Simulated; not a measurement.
These are the eigenvalues of the occupied orbitals of an atom or ion with whole-number occupations (eV). Method: Dirac Kohn-Sham, LDA (Slater exchange, Perdew-Wang correlation), spin-unpolarised, spherical densities, point nucleus; computed with a radial shooting solver on a logarithmic mesh with Libxc functionals.

| orbital | eigenvalue |
|---|---|
| 1s1/2 | -112723.1 |
| 2s1/2 | -20976.50 |
| 2p1/2 | -20220.93 |
| 2p3/2 | -16597.25 |
| 3s1/2 | -5284.757 |
| 3p1/2 | -4941.667 |
| 3p3/2 | -4109.304 |
| 3d3/2 | -3563.594 |
| 3d5/2 | -3393.722 |
| 4s1/2 | -1345.823 |
| 4p1/2 | -1192.019 |
| 4p3/2 | -975.9346 |
| 4d3/2 | -730.2508 |
| 4d5/2 | -690.4055 |
| 4f5/2 | -367.5638 |
| 4f7/2 | -357.2869 |
| 5s1/2 | -307.3467 |
| 5p1/2 | -248.0588 |
| 5p3/2 | -197.2114 |
| 5d3/2 | -110.3514 |
| 5d5/2 | -102.7771 |
| 6s1/2 | -55.5014 |
| 6p1/2 | -37.6196 |
| 6p3/2 | -28.2307 |
| 6d3/2 | -7.4151 |
| 7s1/2 | -6.8983 |
| 7p1/2 | -3.3015 |

Which element is it, and in what charge state? The configuration may be excited. Open shells, if any, fill j = l - 1/2 first.

Answer. Z = 91, protactinium, charge 0: Pa in [Rn] 6d1 7s2 7p2. The list shows which subshells hold electrons but not how many an open one holds; the 1s level, -4142.5 hartree, gives Z - s = 91.0 by -(Z - s)^2/2, which with screening and relativity narrows Z to a few neighbours, and the depths of the outer levels then fix element, charge and occupations together.

Time and hardware: the calculation behind this took 0.2 s (wall time) on one thread (processor not recorded).
